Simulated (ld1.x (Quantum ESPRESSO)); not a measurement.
## Pseudopotential generation for fermium: ultrasoft, PW91, scalar-relativistic.

- Element: fermium
- Generator: ld1.x (Quantum ESPRESSO) 7.5
- Type: ultrasoft
- Functional: PW91
- Relativity: scalar-relativistic
- Frozen core: [Xe] 4f14 5d10
- Valence charge: 22
- Reference configuration: 5f11 6s2 6p6 6d1 7s2 7p0
- Partial waves: 6s (bound): rcut 1.60, rcutus 1.65 bohr; 7s (bound): rcut 1.60, rcutus 1.65 bohr; 6p (bound): rcut 2.05, rcutus 2.30 bohr; 7p (bound, empty): rcut 2.05, rcutus 2.30 bohr; 6d (bound): rcut 2.85, rcutus 3.30 bohr; 6d channel at 1.5 Ry: rcut 2.85, rcutus 3.30 bohr; 5f (bound): rcut 1.20, rcutus 1.60 bohr; 5f channel at 3.6 Ry: rcut 1.20, rcutus 1.60 bohr
- Local potential: all-electron potential smoothed inside 2.55 bohr (lloc = -2)
- Core correction: none
- Augmentation charge: PSQ, radius 1.25 bohr

All-electron outer shells of the reference configuration (PW91, scalar-relativistic, ld1.x):

```json
{"shell": "5p", "level (eV)": "-288.10", "outermost node (bohr)": "0.36", "outermost maximum (bohr)": "0.61"}
{"shell": "5d", "level (eV)": "-142.25", "outermost node (bohr)": "0.37", "outermost maximum (bohr)": "0.68"}
{"shell": "6s", "level (eV)": "-64.38", "outermost node (bohr)": "0.66", "outermost maximum (bohr)": "1.13"}
{"shell": "6p", "level (eV)": "-28.25", "outermost node (bohr)": "0.76", "outermost maximum (bohr)": "1.38"}
{"shell": "5f", "level (eV)": "-9.77", "outermost node (bohr)": "0.37", "outermost maximum (bohr)": "0.81"}
{"shell": "7s", "level (eV)": "-4.93", "outermost node (bohr)": "1.48", "outermost maximum (bohr)": "3.03"}
{"shell": "6d", "level (eV)": "-1.65", "outermost node (bohr)": "0.90", "outermost maximum (bohr)": "2.16"}
{"shell": "7p", "level (eV)": "-1.15", "outermost node (bohr)": "1.94", "outermost maximum (bohr)": "4.63"}
```

**Question.** Is a potential produced?

**Answer.** No. ld1.x (Quantum ESPRESSO) 7.5 stopped with "chargeps: negative rho": the spherical valence density built from the smooth waves and the augmentation charge turned negative at some radius.

Timing: the run behind this lasted 0.29 s of wall time on one thread (processor not recorded).
